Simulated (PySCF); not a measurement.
# Chemical shifts up a ladder of levels

System: C12H27P (measured compound), SMILES CC(C)(C)P(C(C)(C)C)C(C)(C)C.

Atom-mapped SMILES (hydrogens are numbered by the atom that bears them): [CH3:1][C:2]([CH3:3])([CH3:4])[P:5]([C:6]([CH3:7])([CH3:8])[CH3:9])[C:10]([CH3:11])([CH3:12])[CH3:13]

GIAO shifts in ppm, gas phase, PySCF SCF with an in-house response code; 1H, 13C and 29Si against isolated TMS and 19F against isolated CFCl3 at the same level and kind of geometry; averaged over atoms that symmetry or fast rotation interchanges.

```tsv
atom	KT3/pcSseg-1 on GFN2-xTB	KT3/pcSseg-2 on PBE0-D3(BJ)
C1/3/4/7/8/9/…	32.9	33.3
C2/6/10	42.3	41.6
H on 1/3/4/7/8/9/…	1.42	1.30
```

(1) What are the shifts at PBE0/pcSseg-2 on PBE0-D3(BJ)?

## Answers

(1) 
| atom | shift / ppm |
| --- | --- |
| C1/3/4/7/8/9/… | 34.2 |
| C2/6/10 | 39.2 |
| H on 1/3/4/7/8/9/… | 1.29 |

Time and hardware: 3 timed runs behind this (inputs of 40 atoms) took 31 s to 1.8 min of wall time each, on 1 to 2 threads of Arm Neoverse V2. The hosts were shared with other jobs, which can slow a run.
